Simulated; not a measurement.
Results of a calculation; reference values are marked as such.
All-electron atom: Ag III in [Kr] 4d8 5d1 (not the ground configuration). Code: a radial shooting solver on a logarithmic mesh with Libxc functionals. Model: Dirac Kohn-Sham, LDA (Slater exchange, VWN5 correlation), spin-unpolarised, spherical densities, point nucleus; open shells are shared between the two j in proportion to 2j + 1.

Normalised radial functions P(r) = r R(r) (large component), r in bohr:

r           5d3/2    5d5/2
0.002646   0.0000   0.0000
0.003557   0.0000   0.0000
0.004821   0.0000   0.0000
0.006482   0.0001   0.0001
0.008785   0.0002   0.0002
0.01181    0.0005   0.0004
0.01601    0.0011   0.0009
0.02169    0.0024   0.0022
0.02917    0.0050   0.0047
0.03953    0.0105   0.0099
0.05315    0.0206   0.0197
0.07203    0.0386   0.0374
0.09684    0.0655   0.0641
0.1312     0.1009   0.0996
0.1764     0.1320   0.1314
0.2391     0.1377   0.1385
0.3241     0.0898   0.0925
0.4357    -0.0159  -0.0119
0.5905    -0.1513  -0.1478
0.794     -0.2387  -0.2381
1.076     -0.2148  -0.2184
1.447     -0.0665  -0.0739
1.961      0.1726   0.1638
2.636      0.4075   0.4006
3.573      0.5410   0.5389
4.842      0.4784   0.4809
6.51       0.2707   0.2743
8.822      0.0836   0.0855
11.86      0.0129   0.0133

5d3/2: eigenvalue -9.764 eV, 2 radial nodes at r = 0.420, 1.59 bohr, <r> = 4.26 bohr, 90 % of the charge inside 6.20 bohr. 5d5/2: eigenvalue -9.709 eV, 2 radial nodes at r = 0.424, 1.60 bohr, <r> = 4.29 bohr, 90 % of the charge inside 6.24 bohr.

The calculation behind this took 0.08 s on one thread (processor not recorded).
